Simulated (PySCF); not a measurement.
# A survey of ³³S NMR shifts

- shieldings: GIAO PBE0/pcSseg-1
- structure optimised with GFN2-xTB
- program: PySCF 2.14
- non-relativistic, in vacuum, single conformer, equivalent nuclei averaged

Shieldings were converted by a linear fit to measured shifts: ³³S (scatter 33.3 ppm rms vs sulfate, solution or neat liquid). Occasional misses reach two or three times the rms, and more in compound classes unlike the fitted ones.

(1) Give the ³³S shifts of `S[SiH2]O[SiH2]S[SiH2]S`, `CN(C)C(=O)[C@@H]1CS1`.

(2) Order these by ³³S shift, lowest first.
A. CC(=S)C#CC1=CC[SiH2]1
B. C#C[SiH2]/C(C#C)=C\SC
C. [SiH3]c1ccsc1[SiH3]
D. C#C[Si](O)(O)O[SiH2]SC
E. C#CC(=C=S)[SiH2]C1CC1
F. c1cnc2c(c1)N[SiH2]S2

Results:

(1) 
```csv
compound,environment,δ (ppm)
[SH:1][SiH2:2][O:3][SiH2:4][S:5][SiH2:6][SH:7],"S7: sulfur bonded to Si, H",-497
[SH:1][SiH2:2][O:3][SiH2:4][S:5][SiH2:6][SH:7],S5: sulfur bonded to 2 Si,-508
[SH:1][SiH2:2][O:3][SiH2:4][S:5][SiH2:6][SH:7],"S1: sulfur bonded to Si, H",-537
CN(C)C(=O)[C@@H]1CS1,sulfide sulfur,-480
```

(2) D (-507 ppm, sulfur bonded to C, Si), F (-405 ppm, sulfur bonded to C, Si, in a 5-membered ring), B (-271 ppm, sulfide sulfur), E (-86 ppm, thione sulfur), C (-23 ppm, aromatic ring sulfur), A (824 ppm, thione sulfur).

Time and hardware: 8 timed runs behind this (PBE0/pcSseg-1 NMR shielding; inputs of 15 to 17 atoms) took 32 to 96 s of wall time each (median 50 s), on one thread of various Arm Neoverse and Intel Xeon processors. The hosts were shared with other jobs, which can slow a run.
